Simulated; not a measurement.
Coupled-cluster run, `CC1N[SiH2]1`.

```yaml
crystal:
  periodic: [false, false, false]
  atoms:
    - {symbol: C, position_ang: [-0.799570, 1.265820, -0.216684]}
    - {symbol: C, position_ang: [0.212034, 0.296296, 0.328850]}
    - {symbol: N, position_ang: [-0.330128, -1.036628, 0.733636]}
    - {symbol: Si, position_ang: [0.858115, -1.204388, -0.507687]}
    - {symbol: H, position_ang: [-1.446794, 0.783784, -0.952045]}
    - {symbol: H, position_ang: [-1.439345, 1.654105, 0.583132]}
    - {symbol: H, position_ang: [-0.305064, 2.113190, -0.698569]}
    - {symbol: H, position_ang: [0.903668, 0.745291, 1.045590]}
    - {symbol: H, position_ang: [-0.190350, -1.302174, 1.697532]}
    - {symbol: H, position_ang: [2.225883, -1.671167, -0.177965]}
    - {symbol: H, position_ang: [0.376952, -1.701131, -1.815190]}
basis:
  gaussian: {orbitals: def2-SVP}
correlation: {method: ccsd_t}
```

```sh
$ dft run in.yaml --threads 2 --pin off --events-out ev --progress --plain --max-ram 4352MiB
```

Output of the program, abridged:

```
Functional definition: HF
963 factors; integrals over basis functions are off by at most 1.1e-3 eV
mean field evaluation 1: about -11506.0742 eV, gradient 3.4e1 eV
mean field evaluation 2: about -11506.0773 eV, gradient 3.4e1 eV
mean field evaluation 4: about -11509.1238 eV, gradient 3.8e0 eV
mean field evaluation 8: about -11509.1711 eV, gradient 2.3e-4 eV
mean field -11509.17107641 eV, -422.9542358616 hartree, gradient 1.1e-6 eV, S^2 0.000000; 0 other end points of the search recorded, 0 dependent functions left out
8 core orbitals not correlated: weight in the atoms' cores, before any rotation towards them, 1.000 or more for the frozen orbitals, at most 0.000 for the correlated occupied ones
reference -11509.17107641 eV, -422.9542358616 hartree; 12, 12 occupied and 75, 75 virtual orbitals, 963 factors
second order -15.01957106 eV of doubles, -0.00000000 eV of singles
cycle   1  -15.80036055 eV  change   -7.8e-1 eV  update   9.0e-2
cycle   2  -16.26096165 eV  change   -4.6e-1 eV  update   2.7e-2
cycle   3  -16.34767589 eV  change   -8.7e-2 eV  update   1.3e-2
cycle   4  -16.34354095 eV  change    4.1e-3 eV  update   3.6e-3
cycle   5  -16.34381166 eV  change   -2.7e-4 eV  update   1.7e-3
cycle   6  -16.34360370 eV  change    2.1e-4 eV  update   5.7e-4
cycle   7  -16.34336547 eV  change    2.4e-4 eV  update   2.1e-4
cycle   8  -16.34338033 eV  change   -1.5e-5 eV  update   7.6e-5
cycle   9  -16.34338389 eV  change   -3.6e-6 eV  update   2.7e-5
perturbative correction -0.51726697 eV, -0.0190092105 hartree
Total energy: -11526.03172727 eV, -423.5738533522 hartree
```

Run time 4.5 s (2 threads of an Arm Neoverse V1 on a shared host); peak host memory 0.36 GiB.

The correlation energy is -16.861 eV, 3.1 % of it from (T); the T1 diagnostic reads 0.0119.
